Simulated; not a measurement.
Exchange energies: the exact (Fock) value of the Kohn-Sham orbitals and density-functional approximations, as 100 (|E| - |E exact|)/|E exact|, negative where the magnitude is too small. Species: N4+ [He] 2s1; Cn [Rn] 5f14 6d10 7s2; Ca2+ [Ar]; Sr15+ [Ar] 3d5. Method: non-relativistic Kohn-Sham, PBE, spin-polarised, spherical densities, point nucleus; computed with a radial shooting solver on a logarithmic mesh with Libxc functionals. Every spin shell is full or empty, so the densities are truly spherical. Functionals are evaluated on that one density, not self-consistently.

| functional | N4+ | Cn | Ca2+ | Sr15+ |
|---|---|---|---|---|
| exact (hartree) | -4.66478 | -595.266 | -34.9360 | -88.5834 |
| LDA | -13.29 | -3.28 | -7.44 | -6.18 |
| B88 | -0.32 | +0.02 | -0.04 | -0.08 |
| PBE | -1.30 | -0.35 | -0.57 | -0.61 |
| RPBE | +0.30 | -0.26 | -0.09 | -0.26 |
| PW86 | +0.42 | -0.52 | +0.35 | -0.09 |
| WC | -3.32 | -0.56 | -1.49 | -1.25 |
| AM05 | -10.38 | -3.14 | -6.58 | -5.55 |
| G96 | -0.12 | +0.45 | +0.10 | +0.20 |
| EV93 | +4.34 | -0.62 | +0.83 | +0.15 |
| revTPSS | +0.23 | -0.90 | -0.57 | -0.88 |
| SCAN | -0.13 | -0.06 | +0.29 | +0.18 |

Time and hardware: 4 timed runs behind this took 0.13 to 0.54 s of wall time each, on one thread (processor not recorded).
